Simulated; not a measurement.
Results of a calculation; reference values are marked as such.
All-electron atom: Bh in [Rn] 5f14 6d5 7s2 (the NIST ground configuration). Level of theory: scalar-relativistic Kohn-Sham, PBEsol, spin-polarised, spherical densities, finite nucleus; open shells are filled with parallel spins first (spin-orbit coupling, left out, can overturn this in heavy ions); Fermi nuclear charge, rms radius 5.97 fm (estimated from 0.836 A^(1/3) + 0.57 fm) (a radial shooting solver on a logarithmic mesh with Libxc functionals).

Normalised radial functions P(r) = r R(r), r in bohr:

r	6p up	6d down	7p up
0.001771	0.0108	0.0001	0.0026
0.002458	0.0177	0.0002	0.0043
0.00344	0.0291	0.0004	0.0070
0.004776	0.0463	0.0010	0.0111
0.00663	0.0719	0.0022	0.0173
0.009277	0.1083	0.0051	0.0261
0.01288	0.1517	0.0113	0.0365
0.01802	0.1931	0.0241	0.0465
0.02502	0.2051	0.0474	0.0494
0.03501	0.1479	0.0860	0.0356
0.0486	-0.0025	0.1329	-0.0007
0.06746	-0.1989	0.1626	-0.0479
0.0944	-0.2734	0.1220	-0.0657
0.131	-0.0501	-0.0211	-0.0117
0.1834	0.3208	-0.1925	0.0774
0.2546	0.2922	-0.1820	0.0691
0.3562	-0.2725	0.0922	-0.0677
0.4945	-0.5395	0.3265	-0.1260
0.6865	0.0628	0.1690	0.0292
0.9606	0.8656	-0.2993	0.2053
1.333	0.9949	-0.6535	0.1460
1.866	0.5865	-0.7019	-0.1267
2.59	0.2014	-0.5444	-0.3954
3.625	0.0359	-0.3351	-0.5053
5.032	0.0031	-0.1660	-0.4296
6.985	0.0001	-0.0637	-0.2694
9.775	0.0000	-0.0163	-0.1155
13.57	0.0000	-0.0026	-0.0336

6p up: eigenvalue -44.314 eV, 4 radial nodes at r = 0.0484, 0.137, 0.308, 0.671 bohr, <r> = 1.34 bohr, 90 % of the charge inside 1.92 bohr. 6d down (empty): eigenvalue -2.721 eV, 3 radial nodes at r = 0.126, 0.324, 0.783 bohr, <r> = 2.32 bohr, 90 % of the charge inside 3.75 bohr. 7p up (empty): eigenvalue -1.362 eV, 5 radial nodes at r = 0.0484, 0.137, 0.307, 0.657, 1.62 bohr, <r> = 4.71 bohr, 90 % of the charge inside 7.29 bohr.

Cost: the calculation behind this took 0.53 s (wall time) on one thread (processor not recorded).
